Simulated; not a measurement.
Consider the isomerisation: `C1=N[SiH2]C[SiH2]1` → `[SiH3]C1=CN1[SiH3]`.

Program: an electronic-structure code. Geometries: PBE0-D4/def2-TZVP. ΔE: electronic, gas phase. CCSD(T)/CBS is the MP2 limit (def2-TZVPP, def2-QZVPP) plus CCSD(T) − MP2 in def2-TZVPP, frozen cores. Functionals use def2-TZVPP.

`C1=N[SiH2]C[SiH2]1`:

Z-matrix (Å, degrees):
```
Si
N 1 1.765
C 1 1.886 2 104.9
H 1 1.485 2 108.5 3 120.8
H 1 1.485 2 108.5 3 -120.8
C 2 1.272 1 115.5 3 0.1
Si 3 1.876 1 102.6 2 -0.1
H 3 1.092 1 111.6 2 119.4
H 3 1.092 1 111.7 2 -119.5
H 6 1.099 2 118.3 1 180.0
H 7 1.489 3 113.7 1 -117.7
H 7 1.489 3 113.7 1 117.9
```

`[SiH3]C1=CN1[SiH3]`:

```xyz
12

Si   -2.028   -0.841    0.047
C    -0.210   -0.875   -0.083
C     1.020   -1.233   -0.119
N     0.932    0.022   -0.779
Si    1.402    1.516   -0.002
H    -2.623   -0.746   -1.310
H    -2.467   -2.087    0.722
H    -2.442    0.345    0.838
H     1.795   -1.955    0.086
H     0.617    2.616   -0.615
H     1.154    1.498    1.471
H     2.851    1.743   -0.257
```

```
             level  ΔE (kcal/mol)
           PBE0-D4           85.2
           ωB97X-V           84.2
               PBE           80.6
    MP2/def2-TZVPP           82.6
SCS-MP2/def2-TZVPP           81.2
   CCSD/def2-TZVPP           84.1
     MP2/CBS(def2)           82.6
    CCSD/CBS(def2)           84.1
```

Task: What does CCSD(T)/CBS give? (Best estimate.)

Result: Computed: +83.1 kcal/mol. The listed levels differ from it by 2.1, 1.1, -2.5, -0.5, -1.9, 1.0, -0.5, 1.0 kcal/mol.

Largest T1 diagnostic among the species: 0.014.

In def2-TZVPP, CCSD(T) changes the Hartree–Fock value by −1.9 kcal/mol (the triples alone add −1.0 kcal/mol) and MP2 changes it by −2.4 kcal/mol. From PBE to PBE0 (25 % exact exchange), in def2-TZVPP and without D4, ΔE moves by +4.0 kcal/mol.

CCSD(T)/CBS has its own doubt, a few kJ/mol and more with outer-core shells, so smaller differences from it don't rank the levels.

Wall-clock times of runs on species here (12 atoms): PBE0-D4/def2-TZVPP single point (2 runs), 3.4 to 3.5 s each; wB97X-V/def2-TZVPP single point (2 runs), 9 s each; MP2/def2-QZVPP single point (2 runs), 27 to 28 s each; PBE0-D4/def2-TZVP relaxation (2 runs), 24 to 45 s each; CCSD(T)/def2-TZVPP single point (2 runs), 2.7 to 2.9 min each. They ran on 4 threads of Arm Neoverse V2. The hosts were shared, so the times are rough. The program was a development build.
